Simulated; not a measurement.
Isoelectronic series with 10 electrons, each ion in its NIST ground configuration. Method: Dirac Kohn-Sham, LDA (Slater exchange, Perdew-Wang correlation), spin-unpolarised, spherical densities, point nucleus; computed with a radial shooting solver on a logarithmic mesh with Libxc functionals. Total energies (hartree) and orbital eigenvalues (hartree):

ion     configuration  E (hartree)      2p3/2      2p1/2      2s1/2
Ne               [Ne]   -128.37490   -0.49605   -0.49986   -1.32717
P5+              [Ne]   -334.31840   -7.33320   -7.36765   -9.12168
Ca10+            [Ne]   -641.76875  -20.52083  -20.66146  -23.37253
Mn15+            [Ne]  -1051.76812  -39.98890  -40.38711  -44.07642
Zn20+            [Ne]  -1565.86112  -65.73918  -66.65136  -71.34383
Br25+            [Ne]  -2186.04592  -97.78879  -99.60835  -105.3347
Zr30+            [Ne]  -2914.80747  -136.1637  -139.4570  -146.2550
Rh35+            [Ne]  -3755.17348  -180.8971  -186.4447  -194.3600
Sn40+            [Ne]  -4710.78998  -232.0291  -240.8735  -249.9608
Cs45+            [Ne]   -5786.0199  -289.6064  -303.1088  -313.4334
Nd50+            [Ne]   -6986.0715  -353.6826  -373.5908  -385.2308
Tb55+            [Ne]   -8317.1673  -424.3178  -452.8500  -465.8984
Yb60+            [Ne]   -9786.7672  -501.5794  -541.5272  -556.0952
Re65+            [Ne]  -11403.8700  -585.5414  -640.4005  -656.6225
Hg70+            [Ne]  -13179.4270  -676.2851  -750.4238  -768.4624
At75+            [Ne]  -15126.9217  -773.8986  -872.7783  -892.8339
Th80+            [Ne]  -17263.2076  -878.4770  -1008.950  -1031.272
Am85+            [Ne]  -19609.7558  -990.1216  -1160.841  -1185.745
Fm90+            [Ne]  -22194.5910  -1108.939  -1330.946  -1358.844
Db95+            [Ne]  -25055.4452  -1235.040  -1522.638  -1554.081
Ds100+           [Ne]  -28245.2270  -1368.534  -1740.659  -1776.411

Cost: 21 timed runs behind this took 0.03 to 0.04 s of wall time each (median 0.03 s), on one thread (processor not recorded).
